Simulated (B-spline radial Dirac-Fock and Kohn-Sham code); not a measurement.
**Total and shell-resolved photoionisation of Og**

System: neutral oganesson, [Rn] 5f14 6d10 7s2 7p6 (predicted ground configuration).

Calculated with an atomic code on a B-spline grid, using Dirac-Hartree-Slater photoionisation with all multipoles and Dirac-Fock thresholds.

Computed thresholds (eV): K 220729.8, L1 46380.9, L2 45333.2, L3 30768.6, M1 12705.5, M2 12166.6, M3 8588.7, M4 7728.7, M5 7167.2, N1 3791.4, N2 3518.7, N3 2474.5, N4 2047.3, N5 1889.3, N6 1330.0, N7 1283.8, O1 1066.8, O2 938.8, O3 631.6, O4 442.4, O5 400.0, O6 168.6, O7 158.9, P1 237.5, P2 185.9, P3 110.5, P4 44.75, P5 37.74, Q1 33.68, Q2 18.69, Q3 7.81.

| photon energy (eV) | total (b) | K (%) | L (%) | M (%) | N (%) | O (%) | P (%) | Q (%) |
| --- | --- | --- | --- | --- | --- | --- | --- | --- |
| 115 | 4.391e+06 | – | – | – | – | – | 87.7 | 12.3 |
| 125 | 3.263e+06 | – | – | – | – | – | 86.3 | 13.7 |
| 241 | 8.394e+06 | – | – | – | – | 86.4 | 12.4 | 1.2 |
| 255 | 5.266e+06 | – | – | – | – | 81.0 | 17.3 | 1.7 |
| 328 | 925800 | – | – | – | – | 40.2 | 54.4 | 5.4 |
| 646 | 1.321e+06 | – | – | – | – | 86.6 | 12.4 | 1.0 |
| 880 | 1.132e+06 | – | – | – | – | 89.7 | 9.7 | 0.6 |
| 1010 | 1.036e+06 | – | – | – | – | 90.6 | 8.8 | 0.5 |
| 1190 | 871900 | – | – | – | – | 91.1 | 8.4 | 0.5 |
| 1250 | 814800 | – | – | – | – | 91.1 | 8.4 | 0.5 |
| 1560 | 2.618e+06 | – | – | – | 77.7 | 20.3 | 1.9 | 0.1 |
| 2540 | 1.206e+06 | – | – | – | 79.9 | 18.1 | 2.0 | 0.1 |
| 3610 | 552900 | – | – | – | 78.5 | 19.0 | 2.3 | 0.1 |
| 5320 | 227000 | – | – | – | 77.6 | 19.5 | 2.8 | 0.2 |
| 6450 | 142900 | – | – | – | 77.0 | 19.8 | 3.0 | 0.2 |
| 16100 | 51000 | – | – | 70.8 | 21.8 | 6.1 | 1.2 | 0.1 |
| 18500 | 35990 | – | – | 70.9 | 21.7 | 6.1 | 1.2 | 0.1 |
| 23200 | 20370 | – | – | 70.8 | 21.6 | 6.2 | 1.3 | 0.1 |
| 87100 | 2736 | – | 73.5 | 18.8 | 5.6 | 1.7 | 0.4 | 0.1 |
| 89700 | 2543 | – | 73.6 | 18.8 | 5.5 | 1.7 | 0.4 | 0.1 |
| 122000 | 1177 | – | 73.8 | 18.6 | 5.5 | 1.6 | 0.4 | 0.1 |
| 123000 | 1153 | – | 73.8 | 18.6 | 5.5 | 1.6 | 0.4 | 0.1 |
| 130000 | 1004 | – | 73.9 | 18.6 | 5.5 | 1.6 | 0.4 | 0.1 |
| 142000 | 804.1 | – | 73.9 | 18.5 | 5.5 | 1.6 | 0.4 | 0.1 |

Run: 7.8 s of CPU time on 1 thread of Intel(R) Xeon(R) 6975P-C (shared host), peak memory 0.59 GiB.
